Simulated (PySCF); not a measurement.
Mapped SMILES: `[CH3:1]/[N:2]=[CH:3]/[SiH:4]1[O:5][SiH2:6][O:7][SiH2:8][O:9]1`. Each H is labelled by its parent atom. Ha(Si6), Ha(Si8) are cis to C3 on the ring; Hb(Si6), Hb(Si8) are trans to C3 on the ring.

GIAO PBE0/pcSseg-1 shifts (PySCF 2.14.0 with density-fitted response routines, gas phase, non-relativistic, equivalent atoms averaged), each against references optimised in the same way as the molecule (TMS, NH3, H2O).

On the GFN2-xTB geometry: C3 178.3, C1 58.0, N2 448.7, Si6/Si8 -38.8, Si4 -47.9, O5/O9 91.7, O7 86.5, H(C3) 8.61, Hb(Si6)/Hb(Si8) 5.26, Ha(Si6)/Ha(Si8) 5.25, H(Si4) 4.98, H(C1) 3.86 ppm.

**Question.** What changes on the PBE0-D3(BJ)/def2-SVP geometry?

**Answer.** 
```
          atoms  δ (ppm)  change
             C3    179.6    +1.3
             C1     57.5    -0.5
             N2    457.4    +8.7
        Si6/Si8    -32.9    +5.9
            Si4    -38.9    +9.0
          O5/O9     90.7    -1.0
             O7     83.5    -3.0
          H(C3)     8.38   -0.23
Hb(Si6)/Hb(Si8)     5.27   +0.01
Ha(Si6)/Ha(Si8)     5.24   -0.01
         H(Si4)     4.93   -0.05
          H(C1)     3.70   -0.16
```

Part of each change is the reference's own: σ(TMS, C) goes from 186.9 to 184.4 ppm, σ(NH3, N) goes from 267.7 to 265.7 ppm, σ(TMS, Si) goes from 349.2 to 352.0 ppm, σ(H2O, O) goes from 336.1 to 334.6 ppm, σ(TMS, H) goes from 31.72 to 31.27 ppm.

Bonds between heavy atoms that differ most (equivalent bonds averaged): Si6–O7 1.625 → 1.663 Å, Si4–O5 1.630 → 1.667 Å, O5–Si6 1.626 → 1.661 Å, N2–C3 1.257 → 1.271 Å, C3–Si4 1.882 → 1.873 Å. Mean change of bonds to hydrogen: C–H +0.010 Å, Si–H +0.032 Å.

Cost: of two timed runs behind this (PBE0/pcSseg-1 NMR shielding; inputs of 18 atoms), the shorter needed 43 s of wall time and the longer 77 s, on one thread of Arm Neoverse N1 or Arm Neoverse V2. The hosts were shared with other jobs.
